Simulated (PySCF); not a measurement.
HS, charge -1, singlet, geometry from GFN2-xTB (a state made from the parent by changing its charge) (in this run its highest filled SCF level lies above zero, so its values depend strongly on the basis, on diffuse functions most of all); BLYP/def2-SVP, TDA in PySCF.

This input is right and runs as meant.

PySCF was given this input:
```python
from pyscf import gto, scf, dft, tdscf

mol = gto.Mole()
mol.atom = '''
    S    -0.000000   -0.000000   -0.078642
    H     0.000000    0.000000    1.258266
'''
mol.basis = 'def2-svp'
mol.charge = -1
mol.spin = 0
mol.verbose = 3
mol.build()

mf = dft.RKS(mol)
mf.xc = 'blyp'
mf.kernel()
td = mf.TDA()
td.nstates = 5
td.kernel()
td.analyze()
```

It converges to -398.64651 Eh.

Edit:
```diff
 mf.kernel()
-td = mf.TDA()
+td = mf.TDDFT_TDA()
 td.nstates = 5
```

Task: What happens when this is run?

Result: The class name is misspelt. The run stops with an error: `AttributeError: 'RKS' object has no attribute 'TDDFT_TDA'`.

Edit:
```diff
 td.nstates = 5
+td.analyze()
 td.kernel()
-td.analyze()
```

Task: What happens when this is run?

Result: td.analyze() was called ahead of td.kernel(). The run stops with an error: `TypeError: unsupported operand type(s) for *: 'NoneType' and 'float'`.

Edit:
```diff
 mf.xc = 'blyp'
+mf.max_cycle = 2
 mf.kernel()
```

Task: What does the program do after this edit?

Result: The response ran on an unconverged SCF. The run doesn't converge: `WARN: Ground state SCF is not converged`.
